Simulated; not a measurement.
Values are calculated unless marked as measured or tabulated.
Species: Md V. Configuration: [Rn] 5f11. Code: a radial shooting solver on a logarithmic mesh with Libxc functionals. Model: Dirac Kohn-Sham, BLYP, spin-unpolarised, spherical densities, finite nucleus; open shells fill j = l - 1/2 first; Fermi nuclear charge, rms radius 5.89 fm (estimated from 0.836 A^(1/3) + 0.57 fm).

Normalised radial functions P(r) = r R(r) (large component), r in bohr:

r,5d5/2
0.001201,0.0000
0.001387,0.0001
0.001602,0.0001
0.00185,0.0001
0.002154,0.0002
0.002487,0.0003
0.002872,0.0005
0.003317,0.0007
0.003862,0.0011
0.00446,0.0017
0.005151,0.0025
0.005948,0.0037
0.006925,0.0056
0.007997,0.0082
0.009236,0.0119
0.01067,0.0173
0.01242,0.0254
0.01434,0.0362
0.01656,0.0512
0.01913,0.0715
0.02227,0.1004
0.02572,0.1362
0.0297,0.1816
0.0343,0.2371
0.03993,0.3059
0.04611,0.3777
0.05326,0.4502
0.06151,0.5136
0.0716,0.5557
0.08269,0.5545
0.0955,0.4961
0.1103,0.3676
0.1284,0.1539
0.1483,-0.1065
0.1713,-0.3859
0.1978,-0.6287
0.2302,-0.7740
0.2659,-0.7483
0.3071,-0.5381
0.3546,-0.1631
0.4129,0.3373
0.4768,0.8070
0.5507,1.1689
0.636,1.3522
0.7404,1.3336
0.855,1.1555
0.9875,0.8928
1.14,0.6179
1.328,0.3714
1.533,0.2033
1.771,0.0981
2.045,0.0412
2.381,0.0139
2.749,0.0041
3.175,0.0010
3.667,0.0002
4.269,0.0000
4.93,0.0000

5d5/2: eigenvalue -183.39 eV, 2 radial nodes at r = 0.140, 0.373 bohr, <r> = 0.739 bohr, 90 % of the charge inside 1.07 bohr.

Timing: the calculation behind this took 0.19 s (wall time) on one thread (processor not recorded).
